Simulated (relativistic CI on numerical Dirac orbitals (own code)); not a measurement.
## Slater and spin-orbit integrals, Hs86+

Calculated at this level of theory: Dirac-Coulomb-Breit CI, separate exchange-only KLI orbitals for each configuration, QED by a radiative potential, unscaled Slater integrals (own radial code, finite nucleus).

Slater integrals F^k, G^k are unscaled and averaged over j, outside the closed core [Ne]; ζ comes from projecting the Hamiltonian with its Breit term on Σ l·s of the shell.

- 3s2 3p6 3d4: F^2(3d,3d) = 961910, F^4(3d,3d) = 621330, ζ(3d) = 1.3778e+06 cm⁻¹; <r>(3d) = 0.106, <r^2>(3d) = 0.01303 (bohr units).
- 3s2 3p5 3d5: ζ(3p) = 1.2421e+07, F^2(3d,3d) = 961330, F^4(3d,3d) = 620920, F^2(3p,3d) = 841160, G^1(3p,3d) = 896550, G^3(3p,3d) = 594800, ζ(3d) = 1.3718e+06 cm⁻¹; <r>(3p) = 0.1147, <r^2>(3p) = 0.01545, <r>(3d) = 0.1061, <r^2>(3d) = 0.01304 (bohr units).
- 3s2 3p4 3d6: F^2(3p,3p) = 820140, ζ(3p) = 1.2422e+07, F^2(3d,3d) = 960710, F^4(3d,3d) = 620500, F^2(3p,3d) = 840910, G^1(3p,3d) = 896650, G^3(3p,3d) = 594760, ζ(3d) = 1.366e+06 cm⁻¹; <r>(3p) = 0.1147, <r^2>(3p) = 0.01546, <r>(3d) = 0.1062, <r^2>(3d) = 0.01305 (bohr units).

Question: Give the Racah parameters of the d shell in 3s2 3p6 3d4.

Answer: B = F²/49 − 5F⁴/441 = 12586 cm⁻¹ and C = 35F⁴/441 = 49312 cm⁻¹.

Averages of the first 10 configurations, taken without configuration mixing, which lowers the lowest level and can move excited configurations by several eV; other configurations of the list can lie among them:

```json
{"Configuration": "3s2 3p6 3d4", "Parity": "even", "States": "210", "Average energy above the lowest level (eV)": "1037.3"}
{"Configuration": "3s2 3p5 3d5", "Parity": "odd", "States": "1512", "Average energy above the lowest level (eV)": "2586.2"}
{"Configuration": "3s2 3p4 3d6", "Parity": "even", "States": "3150", "Average energy above the lowest level (eV)": "4148.9"}
{"Configuration": "3s 3p6 3d5", "Parity": "even", "States": "504", "Average energy above the lowest level (eV)": "4551.6"}
{"Configuration": "3p6 3d6", "Parity": "even", "States": "210", "Average energy above the lowest level (eV)": "8084.9"}
{"Configuration": "3s 3p5 3d6", "Parity": "odd", "States": "2520", "Average energy above the lowest level (eV)": "6097.7"}
{"Configuration": "3s2 3p6 3d3 4s", "Parity": "even", "States": "240", "Average energy above the lowest level (eV)": "5400.8"}
{"Configuration": "3s2 3p6 3d3 4p", "Parity": "odd", "States": "720", "Average energy above the lowest level (eV)": "6158.6"}
{"Configuration": "3s2 3p6 3d3 4d", "Parity": "even", "States": "1200", "Average energy above the lowest level (eV)": "6773.1"}
{"Configuration": "3s2 3p5 3d4 4s", "Parity": "odd", "States": "2520", "Average energy above the lowest level (eV)": "6935.7"}
```

Cost: the calculation behind this needed 1.7 s of wall time on one thread (processor not recorded).
